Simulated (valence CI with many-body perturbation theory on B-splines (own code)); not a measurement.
Energy levels of Mt LXIX

Level of theory: relativistic CI+MBPT: five valence electrons over a frozen Dirac-Fock core [Kr], a basis of 7 s, 7 p, 8 d, 6 f, 4 g, 1 h functions for each j, with the one-electron correlation potential Σ1 (screened to all orders), the two-electron term Σ2, the three-electron term Σ3, Breit, model QED; selected single and double excitations, second order for the rest, scaled by the run's own slope (own B-spline code, finite nucleus).

The last digits are not significant, and no measured levels were compared; by estimate large intervals hold to a few tenths of a per cent, small ones and those within an open d or f shell to about a per cent. Excitations out of the core, of the other parity, are not computed and may begin above about 243 eV (a cautious bound); beyond it only levels of the ground parity were kept, without lifetimes.

Levels 1 to 36 of 36, with energies above the lowest level, (4d3/2^4 4d5/2) J=5/2. "Leading %" is the weight of the configuration and term that name the level; weights of strongly mixed levels are sums over their largest components and can fall short. In the jj column 3d3/2^4 stands for four electrons in 3d with j = 3/2.

| No. | Configuration | Term | J | E (eV) | Leading % | Leading jj | Second component | g |
| --- | --- | --- | --- | --- | --- | --- | --- | --- |
| 1 | 4d5 | 2D | 5/2 | 0.00 | 29 | 4d3/2^4 4d5/2 (99 %) | 21 % 4d5 4P | 1.213 |
| 2 | 4d5 | 6S | 5/2 | 127.65 | 28 | 4d3/2^3 4d5/2^2 (99 %) | 26 % 4d5 4P | 1.309 |
| 3 | 4d5 | 4G | 7/2 | 135.04 | 28 | 4d3/2^3 4d5/2^2 (100 %) | 26 % 4d5 2F | 1.168 |
| 4 | 4d5 | 4D | 3/2 | 136.40 | 36 | 4d3/2^3 4d5/2^2 (100 %) | 25 % 4d5 4P | 1.098 |
| 5 | 4d5 | 2H | 11/2 | 136.42 | 48 | 4d3/2^3 4d5/2^2 (100 %) | 26 % 4d5 4G | 1.085 |
| 6 | 4d5 | 2G | 9/2 | 140.08 | 39 | 4d3/2^3 4d5/2^2 (100 %) | 23 % 4d5 4F | 1.123 |
| 7 | 4d5 | 2D | 5/2 | 142.86 | 43 | 4d3/2^3 4d5/2^2 (99 %) | 22 % 4d5 2F | 1.115 |
| 8 | 4d5 | 2F | 7/2 | 145.39 | 40 | 4d3/2^3 4d5/2^2 (100 %) | 39 % 4d5 2G | 1.049 |
| 9 | 4d5 | 2S | 1/2 | 146.46 | 38 | 4d3/2^3 4d5/2^2 (99 %) | 29 % 4d5 4P | 1.672 |
| 10 | 4d5 | 2D | 3/2 | 158.62 | 68 | 4d3/2^3 4d5/2^2 (99 %) | 14 % 4d5 4F | 0.812 |
| 11 | 4d5 | 6S | 5/2 | 261.70 | 41 | 4d3/2^2 4d5/2^3 (99 %) | 25 % 4d5 4G | 1.347 |
| 12 | 4d5 | 4D | 7/2 | 268.04 | 52 | 4d3/2^2 4d5/2^3 (100 %) | 43 % 4d5 4G | 1.206 |
| 13 | 4d5 | 4G | 11/2 | 268.72 | 52 | 4d3/2^2 4d5/2^3 (100 %) | 48 % 4d5 2I | 1.092 |
| 14 | 4d5 | 4G | 9/2 | 269.81 | 66 | 4d3/2^2 4d5/2^3 (100 %) | 34 % 4d5 2G | 1.140 |
| 15 | 4d5 | 2I | 13/2 | 272.56 | 100 | 4d3/2^2 4d5/2^3 (100 %) |  | 1.065 |
| 16 | 4d5 | 4D | 1/2 | 272.93 | 80 | 4d3/2^2 4d5/2^3 (100 %) | 20 % 4d5 2S | 0.395 |
| 17 | 4d5 | 4P | 3/2 | 274.17 | 54 | 4d3/2^2 4d5/2^3 (99 %) | 36 % 4d5 4F | 1.152 |
| 18 | 4d5 | 2F | 5/2 | 274.61 | 42 | 4d3/2^2 4d5/2^3 (99 %) | 34 % 4d5 4D | 1.017 |
| 19 | 4d5 | 2H | 9/2 | 278.58 | 52 | 4d3/2^2 4d5/2^3 (100 %) | 47 % 4d5 4F | 1.098 |
| 20 | 4d5 | 2G | 7/2 | 280.03 | 61 | 4d3/2^2 4d5/2^3 (100 %) | 36 % 4d5 2F | 0.980 |
| 21 | 4d5 | 2D | 3/2 | 281.02 | 80 | 4d3/2^2 4d5/2^3 (99 %) | 19 % 4d5 4D | 0.865 |
| 22 | 4d5 | 4F | 5/2 | 281.15 | 66 | 4d3/2^2 4d5/2^3 (100 %) | 26 % 4d5 2D | 1.050 |
| 23 | 4d5 | 4P | 1/2 | 285.50 | 52 | 4d3/2^2 4d5/2^3 (98 %) | 46 % 4d5 2P | 1.728 |
| 24 | 4d5 | 2G | 7/2 | 285.96 | 50 | 4d3/2^2 4d5/2^3 (99 %) | 30 % 4d5 2F | 1.024 |
| 25 | 4d5 | 2G | 9/2 | 291.74 | 82 | 4d3/2^2 4d5/2^3 (99 %) | 9 % 4d5 2H | 1.100 |
| 26 | 4d5 | 2P | 3/2 | 301.13 | 74 | 4d3/2^2 4d5/2^3 (99 %) | 23 % 4d5 2D | 1.175 |
| 27 | 4d5 | 2D | 5/2 | 304.63 | 83 | 4d3/2^2 4d5/2^3 (99 %) | 9 % 4d5 2F | 1.172 |
| 28 | 4d5 | 4P | 5/2 | 403.85 | 32 | 4d3/2 4d5/2^4 (99 %) | 24 % 4d5 2F | 1.270 |
| 29 | 4d5 | 2F | 7/2 | 410.57 | 28 | 4d3/2 4d5/2^4 (100 %) | 25 % 4d5 4F | 1.175 |
| 30 | 4d5 | 2H | 11/2 | 412.00 | 52 | 4d3/2 4d5/2^4 (100 %) | 26 % 4d5 2I | 1.074 |
| 31 | 4d5 | 4D | 3/2 | 412.20 | 34 | 4d3/2 4d5/2^4 (100 %) | 25 % 4d5 2D | 1.041 |
| 32 | 4d5 | 2G | 9/2 | 416.03 | 46 | 4d3/2 4d5/2^4 (99 %) | 21 % 4d5 4F | 1.116 |
| 33 | 4d5 | 2D | 5/2 | 419.03 | 52 | 4d3/2 4d5/2^4 (99 %) | 23 % 4d5 2F | 1.108 |
| 34 | 4d5 | 2G | 7/2 | 421.30 | 45 | 4d3/2 4d5/2^4 (99 %) | 38 % 4d5 2F | 1.029 |
| 35 | 4d5 | 2S | 1/2 | 424.33 | 40 | 4d3/2 4d5/2^4 (99 %) | 34 % 4d5 2P | 1.495 |
| 36 | 4d5 | 2D | 3/2 | 436.00 | 72 | 4d3/2 4d5/2^4 (99 %) | 14 % 4d5 2P | 0.838 |

The ionisation energy to 4d4 3P_0 of the next ion comes out as 4925.7 eV (NIST: 4920 ± 50 eV (theoretical)). All 36 levels together are meant to be complete up to 243.48 eV.

The run behind this took 3.2 min on one thread of Intel Xeon at 2.3 GHz. The host was shared with other jobs, which can slow a run.
